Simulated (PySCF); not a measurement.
Isomers of C3H6N2Si. Level of theory: PySCF 2.14.0, density-fitted response routines, TDDFT CAM-B3LYP/def2-SVPD, vertical, gas phase, core orbitals frozen in the response. Geometries: GFN2-xTB; one conformer of each isolated species. Triplets are in the Tamm–Dancoff approximation.

Question: Rank by computed HOMO energy, lowest first.
A. `[SiH3]n1ccnc1`
B. `C#C[Si@H](N)N=C`
C. `C=C(C#N)[SiH2]N`
D. `C[SiH2]/N=C\C#N`
E. `N#CC/C=N/[SiH3]`

Answer: D (-9.38 eV), C (-9.15 eV), E (-8.94 eV), B (-8.39 eV), A (-8.09 eV).

```json
{"SMILES": "C[SiH2]/N=C\\C#N", "HOMO (eV)": "-9.38", "LUMO (eV)": "-1.30", "f (S1)": "0.002", "T1 (eV)": "3.01", "S1 (eV)": "3.64", "S1 mainly": "H→L (96%)"}
{"SMILES": "C=C(C#N)[SiH2]N", "HOMO (eV)": "-9.15", "LUMO (eV)": "-0.63", "f (S1)": "0.002", "T1 (eV)": "3.67", "S1 (eV)": "5.68", "S1 mainly": "H→L (76%)"}
{"SMILES": "N#CC/C=N/[SiH3]", "HOMO (eV)": "-8.94", "LUMO (eV)": "-0.07", "f (S1)": "0.001", "T1 (eV)": "3.69", "S1 (eV)": "4.27", "S1 mainly": "H→L (96%)"}
{"SMILES": "C#C[Si@H](N)N=C", "HOMO (eV)": "-8.39", "LUMO (eV)": "0.24", "f (S1)": "0.000", "T1 (eV)": "3.42", "S1 (eV)": "4.02", "S1 mainly": "H→L (88%)"}
{"SMILES": "[SiH3]n1ccnc1", "HOMO (eV)": "-8.09", "LUMO (eV)": "0.80", "f (S1)": "0.002", "T1 (eV)": "4.46", "S1 (eV)": "6.16", "S1 mainly": "H→L (95%)"}
```

H and L stand for HOMO and LUMO.

- `C[SiH2]/N=C\C#N`: Löwdin shares by element: HOMO nitrogen 58% or more, carbon 12% or more, silicon 11%, hydrogen 7% or more; LUMO nitrogen 46%, carbon 42% or more.
- `C=C(C#N)[SiH2]N`: Löwdin shares by element: HOMO nitrogen 56% or more, silicon 14%, hydrogen 14% or more; LUMO carbon 70%, nitrogen 13% or more (atoms not listed hold the other 17%).
- `N#CC/C=N/[SiH3]`: Löwdin shares by element: HOMO nitrogen 56% or more, carbon 20% or more, silicon 10% (atoms not listed hold the other 15%); LUMO carbon 42% or more, nitrogen 31% or more, silicon 6% (atoms not listed hold the other 21%).
- `C#C[Si@H](N)N=C`: Löwdin shares by element: HOMO nitrogen 59%, carbon 15% or more, hydrogen 6% or more (atoms not listed hold the other 20%); LUMO carbon 37% or more, nitrogen 29% or more, silicon 9%, hydrogen 7% or more (atoms not listed hold the other 18%).
- `[SiH3]n1ccnc1`: Löwdin shares by element: HOMO carbon 74%, nitrogen 10% or more (atoms not listed hold the other 16%); LUMO silicon 43%, hydrogen 33% or more (atoms not listed hold the other 24%).

Time and hardware: 5 timed runs behind this (TDDFT CAM-B3LYP/def2-SVPD; inputs of 12 atoms) needed 34 to 42 s of wall time each (median 39 s), on one thread of various Arm Neoverse and Intel Xeon processors (where recorded). Some hosts were shared with other jobs.
